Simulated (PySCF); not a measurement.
Method: PBE-D3(BJ)/def2-TZVP // PBE-D3(BJ)/def2-SVP (PySCF). Gas-phase values, no solvent. Excitations are Tamm–Dancoff values on a coarser integration grid. The basis has no diffuse functions, so Rydberg states are missing or too high.

Reference species (SMILES): `O=S1(=O)C=CC2=C1C=CS2(=O)=O` (neutral, multiplicity 1).

```
Property           Result
---------------  --------
LUMO             -4.50 eV
S1–T1 gap (TDA)   1.24 eV
HOMO             -6.58 eV
```

Changed species: `F[Si]1(F)C=CC2=C1C=C[Si]2(F)F` (E = [Si](F)(F); the reference has E = S(=O)(=O)).

Task: Give the shifts of the LUMO, S1–T1 gap (TDA) and HOMO.

Result: the LUMO goes up by 0.36 eV, to -4.14 eV; the S1–T1 gap (TDA) rises by 0.21 eV, to 1.45 eV; the HOMO goes up by 0.51 eV, to -6.07 eV.
